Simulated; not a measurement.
Isolated molecules relaxed with PBE0-D4/def2-TZVP; ΔE leaves out vibrations. CCSD(T)/CBS adds triple-zeta CCSD(T) − MP2 to the extrapolated MP2 energy (def2 sets, frozen cores). Functionals use def2-TZVPP. Each species was taken in one conformer, which may not be the lowest.

`[SiH3]CBS` + `C=C[Si](N)(O)Cl` → `C=C[Si](N)(Cl)O[SiH3]` + `CBS`  (ligand exchange at the Si–C bond)

`[SiH3]CBS`:

```xyz
11

Si    1.175    0.349    0.856
C     0.051   -0.813   -0.118
B    -0.702   -0.002   -1.199
S    -2.295    0.765   -0.976
H     0.353    1.309    1.640
H     2.022   -0.434    1.795
H     2.061    1.115   -0.058
H    -0.602   -1.296    0.614
H     0.710   -1.566   -0.562
H    -0.216    0.221   -2.269
H    -2.557    0.352    0.277
```

`C=C[Si](N)(O)Cl`:

Cartesian coordinates in Å:
```
C -1.444 1.104 -0.673
C -0.805 0.865 0.470
Si 0.594 -0.335 0.609
N 1.225 -0.628 -0.947
O 0.194 -1.766 1.298
Cl 1.949 0.458 1.942
H -2.270 1.807 -0.738
H -1.165 0.603 -1.596
H -1.127 1.391 1.366
H 1.870 -1.394 -1.065
H 1.487 0.152 -1.530
H -0.506 -2.257 0.863
```

`C=C[Si](N)(Cl)O[SiH3]`:

```xyz
15

C    -0.023   -0.031   -2.533
C     0.953   -0.327   -1.679
Si    0.761   -0.194    0.148
N     1.146   -1.662    0.904
Cl    2.083    1.170    0.953
O    -0.741    0.374    0.428
Si   -1.641    1.167    1.545
H    -0.990    0.319   -2.186
H     0.102   -0.125   -3.608
H     1.907   -0.673   -2.071
H     1.497   -1.695    1.846
H     0.719   -2.527    0.619
H    -3.068    0.977    1.189
H    -1.314    2.614    1.540
H    -1.393    0.613    2.903
```

`CBS`:

```xyz
8

C    -0.022   -0.763    0.794
B     0.179    0.442   -0.173
S    -0.695    0.485   -1.725
H    -0.376   -0.399    1.765
H     0.946   -1.235    0.997
H    -0.713   -1.531    0.441
H     0.909    1.349    0.095
H    -0.229    1.653   -2.194
```

| level | ΔE (eV) |
| --- | --- |
| ωB97M-V | -1.01 |
| B2PLYP | -1.07 |
| r2SCAN | -0.99 |
| PBE0 | -0.92 |
| HF/def2-TZVPP | -1.28 |
| CCSD/def2-TZVPP | -1.05 |
| CCSD(T)/def2-TZVPP | -1.01 |
| HF/CBS(def2) | -1.30 |

Question: What does CCSD(T)/CBS give? (Best estimate.)

Answer: the program gave: -1.02 eV. The listed levels differ from it by 0.01, -0.05, 0.03, 0.10, -0.26, -0.03, 0.01, -0.28 eV.

Largest T1 diagnostic among the species: 0.013.

From PBE to PBE0 (25 % exact exchange), in def2-TZVPP and without D4, ΔE moves by −0.06 eV. In def2-TZVPP, CCSD(T) changes the Hartree–Fock value by +0.27 eV (the triples alone add +0.04 eV) and MP2 changes it by +0.26 eV.

CCSD(T)/CBS has its own doubt, a few kJ/mol and more with outer-core shells, so smaller differences from it don't rank the levels.

Wall-clock times of runs on species here (8 to 15 atoms): PBE0-D4/def2-TZVPP single point (4 runs), 2.2 to 6 s each on 2 threads, plus one NVIDIA H100 GPU for 2 of the runs; B97M-V/def2-TZVPP single point (2 runs), 7 to 15 s each on 2 threads; wB97M-V/def2-TZVPP single point (4 runs), 5 to 19 s each on 2 threads, plus one NVIDIA H100 GPU for 2 of the runs; CCSD(T)/def2-TZVPP single point (4 runs), 5.5 s to 7.6 min each on 2 threads, plus one NVIDIA H100 GPU for 2 of the runs; PBE0-D4/def2-TZVP relaxation (4 runs), 16 s to 2.7 min each on 2 threads, plus one NVIDIA H100 GPU for 2 of the runs; PBE0-D4/def2-TZVP vibrational analysis (2 runs), 62 s to 3.5 min each on 2 threads. They ran on AMD EPYC 7R13 or Arm Neoverse V1 (where recorded). Some hosts and some GPUs were shared with other jobs. The program was a development build.
